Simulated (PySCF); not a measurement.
Gas-phase reaction: 2 Te(CH3)2 ⇌ 2 H2Te + C4H8 (1-butene)

Computed with PySCF and rigid-rotor harmonic-oscillator thermochemistry at 1 bar. S°(298 K) at PBE0/def2-TZVP differs from the NASA 1993 table for C4H8 (1-butene) (-15 J/mol/K); whether the harmonic model or the table's entry is off was not settled. † marks an energy on the PBE0/def2-TZVP geometry and frequencies; other levels use their own. All species are closed-shell singlets. B3LYP is the form with VWN-RPA correlation. Te: scalar-relativistic def2 core potential, no spin-orbit coupling. The harmonic model lacks anharmonicity and excited electronic states, which grow with temperature; levels with a mode under 35 cm⁻¹ are left out. Internal rotation in C4H8 (1-butene) is treated as a harmonic vibration of one conformer, which makes the entropy rough. Soft modes under 120 cm⁻¹ make the harmonic entropy rough for Te(CH3)2.

| level | ΔE electronic, kJ | ΔH°(298 K), kJ | ΔS°(298 K), J/K | ΔG°(600 K), kJ |
|---|---|---|---|---|
| B3LYP/def2-TZVP† | 101 | 67 | 121 | -4 |
| BLYP/def2-TZVP† | 98 | 64 | 121 | -8 |
| HF/def2-TZVP† | 77 | 43 | 121 | -29 |
| PBE/def2-SVP | 92 | 59 | 117 | -10 |
| PBE/def2-TZVP† | 121 | 87 | 121 | 15 |
| PBE0/def2-SVP† | 92 | 58 | 121 | -13 |
| LDA/def2-TZVP† | 120 | 86 | 121 | 14 |
| ωB97M-V/def2-TZVP† | 115 | 82 | 121 | 10 |
ΔH° is lowest at HF/def2-TZVP† and highest at PBE/def2-TZVP†. No reference value is set beside these.
